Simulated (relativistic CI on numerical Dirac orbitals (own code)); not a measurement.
## Electric-dipole transitions in Cn LV

Method of calculation: Dirac-Coulomb-Breit CI, orbitals from a KLI potential per configuration, QED by a radiative potential, unscaled Slater integrals (own radial code, finite nucleus).

Configurations in the expansion (outside the closed core [Ar] 3d10): 4s2 4p6 4d10 4f12, 4s2 4p6 4d9 4f13, 4s2 4p6 4d10 4f11 5s, 4s2 4p6 4d8 4f14, 4s2 4p6 4d10 4f10 5s2, 4s2 4p5 4d10 4f13, 4s2 4p6 4d10 4f11 5p, 4s2 4p6 4d10 4f10 5s 5p, 4s2 4p6 4d9 4f12 5s, 4s2 4p4 4d10 4f14, 4s2 4p6 4d8 4f13 5s, 4s 4p6 4d10 4f13, 4s2 4p6 4d10 4f11 5f, 4s2 4p5 4d10 4f11 5s2, 4p6 4d10 4f14, 4s 4p6 4d9 4f14. Levels of other configurations are missing.

```tsv
λ vac (Å)	Lower	Upper	A (s⁻¹)	gf	Branching (%)
19.678	4s2 4p6 4d10 4f12 3H_5 [5]	4s2 4p6 4d9 4f13 1H°_5 [185]	9.64e+11	6.15e-01	9.9
19.731	4s2 4p6 4d10 4f12 3F_2 [12]	4s2 4p6 4d9 4f13 1P°_1 [197]	4.76e+12	8.33e-01	60.2
19.798	4s2 4p6 4d10 4f12 3H_4 [11]	4s2 4p6 4d9 4f13 3G°_3 [196]	1.01e+13	4.14e+00	92.5
20.054	4s2 4p6 4d10 4f12 1G_4 [6]	4s2 4p6 4d9 4f13 3D°_3 [180]	3.72e+12	1.57e+00	47.8
20.071	4s2 4p6 4d10 4f12 1I_6 [9]	4s2 4p6 4d9 4f13 1H°_5 [185]	8.60e+12	5.72e+00	88.1
20.079	4s2 4p6 4d10 4f12 3F_3 [7]	4s2 4p6 4d9 4f13 3D°_3 [180]	2.64e+12	1.12e+00	34.0
20.121	4s2 4p6 4d10 4f12 3H_5 [5]	4s2 4p6 4d9 4f13 3G°_4 [169]	5.41e+12	2.95e+00	66.9
20.137	4s2 4p6 4d10 4f12 3P_2 [8]	4s2 4p6 4d9 4f13 3P°_2 [182]	2.76e+12	8.40e-01	37.7
20.210	4s2 4p6 4d10 4f12 1G_4 [6]	4s2 4p6 4d9 4f13 3G°_4 [169]	2.06e+12	1.13e+00	25.4
20.302	4s2 4p6 4d10 4f12 3P_1 [10]	4s2 4p6 4d9 4f13 3P°_2 [182]	2.86e+12	8.82e-01	39.0
20.321	4s2 4p6 4d10 4f12 3P_2 [8]	4s2 4p6 4d9 4f13 3D°_3 [180]	1.37e+12	5.92e-01	17.6
20.478	4s2 4p6 4d10 4f12 3F_2 [12]	4s2 4p6 4d9 4f13 3F°_2 [191]	5.65e+12	1.78e+00	99.4
20.533	4s2 4p6 4d10 4f12 3H_4 [11]	4s2 4p6 4d9 4f13 3H°_4 [186]	2.37e+12	1.35e+00	98.7
23.200	4s2 4p6 4d10 4f12 1D_2 [3]	4s2 4p6 4d9 4f13 1P°_1 [91]	2.53e+12	6.12e-01	53.5
23.217	4s2 4p6 4d10 4f12 3H_6 [1]	4s2 4p6 4d9 4f13 3G°_5 [71]	6.88e+12	6.11e+00	95.4
23.268	4s2 4p6 4d10 4f12 3F_4 [2]	4s2 4p6 4d9 4f13 3D°_3 [72]	4.68e+12	2.66e+00	83.4
23.377	4s2 4p6 4d10 4f12 3H_5 [5]	4s2 4p6 4d9 4f13 3H°_5 [101]	8.93e+11	8.05e-01	25.2
23.572	4s2 4p6 4d10 4f12 3F_3 [7]	4s2 4p6 4d9 4f13 3D°_2 [99]	2.94e+12	1.22e+00	64.9
23.591	4s2 4p6 4d10 4f12 3P_2 [8]	4s2 4p6 4d9 4f13 3D°_1 [111]	3.07e+12	7.68e-01	63.6
23.638	4s2 4p6 4d10 4f12 1D_2 [3]	4s2 4p6 4d9 4f13 3D°_3 [72]	7.78e+11	4.56e-01	13.9
23.686	4s2 4p6 4d10 4f12 1G_4 [6]	4s2 4p6 4d9 4f13 3F°_3 [96]	2.84e+12	1.67e+00	61.0
23.703	4s2 4p6 4d10 4f12 3H_5 [5]	4s2 4p6 4d9 4f13 3G°_4 [94]	2.98e+12	2.26e+00	68.9
23.721	4s2 4p6 4d10 4f12 3F_3 [7]	4s2 4p6 4d9 4f13 3F°_3 [96]	1.49e+12	8.80e-01	32.0
23.805	4s2 4p6 4d10 4f12 3P_0 [4]	4s2 4p6 4d9 4f13 1P°_1 [91]	2.07e+12	5.28e-01	43.9
23.828	4s2 4p6 4d10 4f12 1G_4 [6]	4s2 4p6 4d9 4f13 3G°_4 [94]	1.08e+12	8.30e-01	25.0
23.905	4s2 4p6 4d10 4f12 3P_2 [8]	4s2 4p6 4d9 4f13 3D°_2 [99]	1.40e+12	5.99e-01	30.9
23.934	4s2 4p6 4d10 4f12 1I_6 [9]	4s2 4p6 4d9 4f13 3H°_5 [101]	2.45e+12	2.32e+00	69.4
24.060	4s2 4p6 4d10 4f12 1D_2 [3]	4s2 4p6 4d9 4f13 1D°_2 [62]	3.75e+12	1.63e+00	97.5
24.172	4s2 4p6 4d10 4f12 3F_4 [2]	4s2 4p6 4d9 4f13 3F°_4 [59]	2.72e+12	2.14e+00	95.9
24.199	4s2 4p6 4d10 4f12 3H_6 [1]	4s2 4p6 4d9 4f13 3H°_6 [58]	1.14e+12	1.30e+00	92.2
30.077	4s2 4p6 4d10 4f11 5s 5I°_8 [14]	4s2 4p6 4d10 4f11 5p 3I_7 [200]	7.45e+11	1.52e+00	22.0
30.219	4s2 4p6 4d10 4f11 5s 5I°_8 [14]	4s2 4p6 4d10 4f11 5p 5K_9 [198]	4.02e+12	1.05e+01	100.0
30.305	4s2 4p6 4d10 4f11 5s 3I°_7 [15]	4s2 4p6 4d10 4f11 5p 3I_7 [200]	2.30e+12	4.75e+00	67.7
30.366	4s2 4p6 4d10 4f11 5s 3I°_7 [15]	4s2 4p6 4d10 4f11 5p 3H_6 [199]	3.02e+12	5.43e+00	97.3
106.94	4s2 4p6 4d10 4f11 5s 5I°_8 [14]	4s2 4p6 4d10 4f11 5p 3K_8 [97]	3.33e+10	9.70e-01	38.6
108.19	4s2 4p6 4d10 4f11 5s 3K°_8 [32]	4s2 4p6 4d10 4f11 5p 3I_7 [128]	5.70e+10	1.50e+00	69.1
108.45	4s2 4p6 4d10 4f11 5s 5I°_7 [26]	4s2 4p6 4d10 4f11 5p 5H_6 [120]	5.70e+10	1.31e+00	69.5
108.69	4s2 4p6 4d10 4f11 5s 5I°_8 [14]	4s2 4p6 4d10 4f11 5p 5H_7 [95]	5.73e+10	1.52e+00	72.0
108.71	4s2 4p6 4d10 4f11 5s 3H°_6 [18]	4s2 4p6 4d10 4f11 5p 3G_5 [106]	5.88e+10	1.15e+00	72.8
108.71	4s2 4p6 4d10 4f11 5s 3G°_5 [16]	4s2 4p6 4d10 4f11 5p 3F_4 [103]	5.99e+10	9.55e-01	73.7
109.28	4s2 4p6 4d10 4f11 5s 3F°_4 [17]	4s2 4p6 4d10 4f11 5p 3G_5 [105]	5.08e+10	1.00e+00	59.3
109.30	4s2 4p6 4d10 4f11 5s 5I°_6 [27]	4s2 4p6 4d10 4f11 5p 5K_7 [121]	5.09e+10	1.37e+00	59.3
109.35	4s2 4p6 4d10 4f11 5s 3G°_5 [19]	4s2 4p6 4d10 4f11 5p 3H_6 [107]	5.20e+10	1.21e+00	60.4
109.49	4s2 4p6 4d10 4f11 5s 3K°_7 [36]	4s2 4p6 4d10 4f11 5p 3K_8 [129]	5.30e+10	1.62e+00	61.5
109.87	4s2 4p6 4d10 4f11 5s 3I°_7 [15]	4s2 4p6 4d10 4f11 5p 3K_8 [97]	5.30e+10	1.63e+00	61.4
```

Terms are leading LS components. Brackets give the number of a level in order of energy, since labels repeat. The list gives strong lines, with weight on those to low levels, without lines whose two gauges differ by over a factor of 2.5, among the lowest 200 of 2843 levels, so that lines to higher ones, which can be the strongest, are missing. Levels whose partners in the same complex of configurations lie outside the list can be far off, and so can their lines. Rates are taken at the computed energies, electric ones in the length gauge.

At this charge energies of transitions that change n are usually good to better than 1 %, and those within a shell (Δn = 0) to a few per cent.

LS names give the leading component of a level, which can be under half, so a name can repeat, a term be missing and a line seem to break the LS rules.

Timing: the run behind this took 1.7 s of wall time on one thread (processor not recorded).
